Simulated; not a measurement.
Stepwise reaction of `C=C[Si](F)(F)C=C` with hydrogen, as a gas-phase model of exchange steps in deposition or etching. ΔE in kJ/mol; ΔG adds harmonic PBE0-D4 terms to CCSD(T)/CBS, at 1 bar.

Gas-phase electronic energies from the program, PBE0-D4/def2-TZVP geometries. CCSD(T)/CBS is the MP2 limit (def2-TZVPP, def2-QZVPP) plus CCSD(T) − MP2 in def2-TZVPP, frozen cores. This one scheme is used for every species. Functionals use def2-TZVPP. B3LYP here is the variant with VWN-RPA as its local correlation; programs differ in this. One conformer a species, not always the lowest.

```json
{"step": "1", "reaction": "`C=C[Si](F)(F)C=C` + H₂ → `C=C[SiH](F)F` + `C=C`", "PBE-D4": "-3.2", "B3LYP-D4": "-7.3", "ωB97M-V": "-7.1", "CCSD(T)/CBS": "-8.0", "ΔG(400 K)": "-10.4"}
{"step": "2", "reaction": "`C=C[SiH](F)F` + H₂ → `F[SiH2]F` + `C=C`", "PBE-D4": "-2.7", "B3LYP-D4": "-7.5", "ωB97M-V": "-6.6", "CCSD(T)/CBS": "-8.0", "ΔG(400 K)": "-5.2"}
```

Question: By hand: ΔE of the 2 steps together at CCSD(T)/CBS.

Answer: (-8.0) + (-8.0) = -16.0 kJ/mol, or -8.0 kJ/mol a step.

In ΔE the steps differ by no more than 0.0 kJ/mol. All are downhill at CCSD(T)/CBS. ΔG lies between -10.4 and -5.2 kJ/mol a step. PBE-D4 differs from CCSD(T)/CBS by 4.8 to 5.3 kJ/mol a step. Only this route is followed, and other bonds may react first. Isolated molecules leave out the surface, adducts and barriers. Largest T1 diagnostic: 0.012.

Wall-clock times of runs on species here (2 to 13 atoms): PBE0-D4/def2-TZVPP single point (5 runs), 0.05 to 4.4 s each; B97M-V/def2-TZVPP single point (5 runs), 0.15 to 14 s each; PBE0-D4/def2-TZVP relaxation (5 runs), 0.15 to 66 s each; MP2/def2-QZVPP single point (2 runs), 32 to 44 s each. They ran on 2 to 4 threads of AMD EPYC 7R13 or Arm Neoverse V2 (where recorded). Some hosts were shared, and the program was a development build.
